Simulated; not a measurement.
Two structures of CH$_{6}$F$_{2}$OSi, closed shell, reached by relaxing down either side of one saddle point (PBE0-D4/def2-TZVP). Energies are electronic, without zero-point energy. Computed with an electronic-structure code (basis: def2-TZVPP and def2-QZVPP); correlated methods freeze the cores. Extrapolation: Hartree–Fock as exp(−7.88 √X), correlation as X^−2.97. First:

```json
{"atom": "Si1", "x (Å)": "0.1212", "y (Å)": "1.2853", "z (Å)": "-1.1467"}
{"atom": "O2", "x (Å)": "0.2647", "y (Å)": "1.8618", "z (Å)": "0.3548"}
{"atom": "F3", "x (Å)": "-1.3000", "y (Å)": "0.6229", "z (Å)": "-1.3747"}
{"atom": "F4", "x (Å)": "0.2169", "y (Å)": "2.4522", "z (Å)": "-2.2143"}
{"atom": "H5", "x (Å)": "1.1812", "y (Å)": "0.3050", "z (Å)": "-1.3769"}
{"atom": "H6", "x (Å)": "0.2565", "y (Å)": "-0.8648", "z (Å)": "1.4741"}
{"atom": "C7", "x (Å)": "-0.0295", "y (Å)": "-1.8112", "z (Å)": "1.0152"}
{"atom": "H8", "x (Å)": "-0.3368", "y (Å)": "2.5331", "z (Å)": "0.6803"}
{"atom": "H9", "x (Å)": "-0.8957", "y (Å)": "-1.6581", "z (Å)": "0.3717"}
{"atom": "H10", "x (Å)": "0.8012", "y (Å)": "-2.1948", "z (Å)": "0.4228"}
{"atom": "H11", "x (Å)": "-0.2797", "y (Å)": "-2.5313", "z (Å)": "1.7938"}
```

Second:

```
11
angstrom
Si -0.0005 -0.0201 -1.0866
O 0.4937 1.3815 1.6303
F -0.3330 -0.4867 -2.5753
F -0.9859 1.2124 -0.8115
H 1.3819 0.4940 -1.1062
H 1.2412 1.9752 1.7291
C -0.3480 -1.4013 0.0733
H -0.1974 1.9067 1.2165
H -1.3926 -1.7129 -0.0015
H 0.2818 -2.2620 -0.1652
H -0.1410 -1.0867 1.0974
```

Question: Which bonds change from the first to the second?

Answer: SiH₂OF₂ ([OH][SiH]([F])[F]) + CH₄ → CH₄F₂Si ([CH3][SiH]([F])[F]) + H₂O; bonds formed: Si1–C7, O2–H6; bonds broken: Si1–O2, H6–C7.

Question: Give the saddle point's structure and its height above each. (An estimate is asked for; the value comes from the calculation.)

Answer: The calculation gives: 70.76 kcal/mol above the first and 46.73 kcal/mol above the second (CCSD(T) at an estimated basis limit (MP2 extrapolated from triple and quadruple zeta, plus CCSD(T) − MP2 in triple zeta)).
Si1  (0.145, 0.479, -0.824)
O2  (0.634, 1.268, 0.764)
F3  (-0.460, -0.550, -1.924)
F4  (-0.964, 1.619, -1.053)
H5  (1.491, 0.614, -1.397)
H6  (0.148, 0.098, 0.928)
C7  (-0.213, -1.117, 0.540)
H8  (0.095, 2.029, 1.005)
H9  (-1.244, -1.346, 0.278)
H10  (0.470, -1.817, 0.060)
H11  (-0.101, -1.276, 1.623)
(Å)

The T1 diagnostic stays at or below 0.012.

Labels in which every atom is bracketed show which atoms are joined, not bond orders.

For scale, one of the runs: CCSD(T)/def2-TZVPP, 250 basis functions, launched by `dft run in.yaml --threads 8 --pin off --events-out ev --progress --plain --max-ram 19148MiB`. Hardware: 8 CPU threads of an Intel Xeon 6975P-C, shared host. Wall time 22 s; peak host memory 6 GiB.
